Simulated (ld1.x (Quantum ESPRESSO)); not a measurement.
## What one change does to a pseudopotential (polonium (Po), RRKJ)

```json
{"Element": "polonium", "Generator": "ld1.x (Quantum ESPRESSO) 7.5", "Type": "norm-conserving RRKJ (Kleinman–Bylander form)", "Functional": "PBEsol", "Relativity": "scalar-relativistic", "Frozen core": "[Xe] 4f14", "Valence charge": "16", "Reference configuration": "5d10 6s2 6p4", "Partial waves": "6s (bound): rc 1.70 bohr; 6p (bound): rc 1.90 bohr; 5d (bound): rc 1.95 bohr", "Local potential": "all-electron potential smoothed inside 1.80 bohr (lloc = -2)", "Core correction": "Bessel-smoothed model core inside 1.30 bohr", "rho0": "0.01"}
```

Change: wave 6s (bound): rc 1.70 bohr becomes 6s (bound): rc 2.40 bohr.

Cutoffs: the cutoffs (Ry, on a coarse ladder) from which the occupation-weighted sum of valence levels, in a spherical-Bessel basis at the reference potential, stays within 10 and 1 mRy of its value at 400 Ry; they do not see the model core or the augmentation charge, which bear on the density cutoff. Errors are all-electron minus pseudo energies relative to the spin-unpolarised reference configuration.

Question: How do hardness, ghosts and transferability respond?

Answer: The potential gets neither clearly harder nor softer (45 Ry and 70 Ry → 45 Ry and 70 Ry); the d channel sets the loose cutoff, while the largest relative change is in s, which becomes softer; of the 7 tests that both files solve, the error grows in 2 and shrinks in 1 by more than 15 % and 0.3 meV (median size 3.0 → 3.4 meV); neither file shows a bound ghost.

```tsv
quantity	base	changed
cutoff, loose	45 Ry	45 Ry
cutoff, tight	70 Ry	70 Ry
loose cutoff by channel (10 mRy a level)	s 30 Ry, p 10 Ry, d 40 Ry	s 12 Ry, p 10 Ry, d 40 Ry
bound ghosts	none	none
error for 5d10 6s2 6p3, meV [ΔE 9.25 eV]	-0.8	-0.7
error for 5d10 6s2 6p2, meV [ΔE 26.30 eV]	+3.0	+3.4
error for 5d10 6s2 6p1, meV [ΔE 51.86 eV]	+3.8	+6.2
error for 5d10 6s2 6p4.3, meV [ΔE -1.39 eV]	+0.7	+0.8
error for 5d10 6s2 6p3.5, meV [ΔE 3.70 eV]	-0.9	-0.9
error for 5d10 6s1 6p5, meV [ΔE 11.49 eV]	-3.1	-7.4
error for 5d10 6s1 6p4, meV [ΔE 21.44 eV]	+7.2	+4.3
```

Two timed runs behind this took 1.4 s of wall time each, on one thread (processor not recorded).
